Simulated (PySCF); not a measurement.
Germanium monoselenide, GeSe.
Cartesian coordinates in Å at the PBE0-D3(BJ)/def2-SVP level; atoms count from 1:
```xyz
2
GeSe angstrom
Ge     1.0947   -0.0868    0.0101
Se    -1.0450   -0.0009   -0.0323
```

The closed-shell ground state was solved at several levels (PySCF, density fitting, gas phase). The calculation is non-relativistic and has no spin–orbit coupling, an omission that weighs most on germanium and selenium.

```tsv
level	basis functions	total energy (Eh)	HOMO (eV)	LUMO (eV)	gap (eV)	dipole (D)
PBE0/def2-TZVP	96	-4478.0486	-7.58	-2.45	5.13	1.91
PBE0/pcSseg-1	82	-4477.5744	-7.64	-2.48	5.16	1.81
LDA/def2-SVPD	79	-4471.4960	-6.83	-3.40	3.43	1.60
BHandHLYP/def2-SVPD	79	-4478.0094	-8.42	-1.71	6.71	2.13
wB97X-D/def2-SVPD	79	-4478.1607	-9.37	-0.85	8.52	2.04
LC-wPBE/def2-SVPD	79	-4477.4150	-10.05	-0.52	9.53	2.17
HF/pcSseg-2	126	-4475.2984	-9.65	0.30	9.95	2.63
PBE0/def2-TZVPD	111	-4478.0497	-7.62	-2.50	5.12	1.90
PBE0/def2-SVPD	79	-4477.4976	-7.65	-2.52	5.13	1.87
B3LYP/def2-SVPD	79	-4478.1266	-7.40	-2.69	4.71	1.85
HF/def2-SVPD	79	-4474.6936	-9.72	0.32	10.04	2.50
PBE0/def2-SVP	64	-4477.4946	-7.55	-2.40	5.15	1.71
```

Question: Estimate the row for PBE0/aug-cc-pVTZ, a basis of 118 functions; the other rows only guide the guess.

Answer: Total energy -4478.1318 Eh, HOMO -7.61 eV, LUMO -2.52 eV, gap 5.09 eV, dipole 1.89 D.

Question: Over all these levels, which gives the widest orbital gap and which the narrowest?

Answer: HF/def2-SVPD (Hartree–Fock, all exact exchange) has the widest, 10.04 eV, and LDA/def2-SVPD (LDA) the narrowest, 3.43 eV. The two share the basis. From the narrowest to the widest the HOMO moves by -2.89 eV and the LUMO by +3.72 eV. The HOMO need not be the same orbital at Hartree–Fock and at DFT levels.

Question: How much does the basis alone move the frontier levels among the 6 PBE0 rows (the withheld one included)?

Answer: The HOMO by 0.10 eV and the LUMO by 0.12 eV. By rising basis size (HOMO, LUMO in eV): def2-SVP -7.55, -2.40; def2-SVPD -7.65, -2.52; pcSseg-1 -7.64, -2.48; def2-TZVP -7.58, -2.45; def2-TZVPD -7.62, -2.50; aug-cc-pVTZ -7.61, -2.52.

Question: In the def2-SVPD basis, how does the gap go with the fixed share of exact exchange?

Answer: LDA (0 %) 3.43 eV; B3LYP (20 %) 4.71 eV; PBE0 (25 %) 5.13 eV; BHandHLYP (50 %) 6.71 eV; HF (100 %) 10.04 eV. Each rise in the share widens the gap here.

Question: How far do the dipole and the HOMO energy spread over the levels?

Answer: The dipole runs from 1.60 to 2.63 D (mean 2.00 D) and the HOMO from -10.05 to -6.83 eV.

The pairwise dispersion term of wB97X-D wasn't added to the energies; at a given geometry it leaves orbitals and properties as they are.

Time and hardware: 13 timed runs behind this (inputs of 2 atoms) needed 2 to 17 s of wall time each (median 3.7 s), on one thread of Arm Neoverse V2 (where recorded). Among them: TDDFT PBE0/def2-SVP, 2 s; HF/pcSseg-2 NMR shielding, 2.5 s; TDDFT HF/def2-SVPD, 2.9 s; TDDFT PBE0/def2-SVPD, 8.4 s; TDDFT LDA/def2-SVPD, 9.7 s; TDDFT LC-wPBE/def2-SVPD, 17 s. This isn't a like-for-like benchmark. Some hosts were shared with other jobs, which can slow a run.
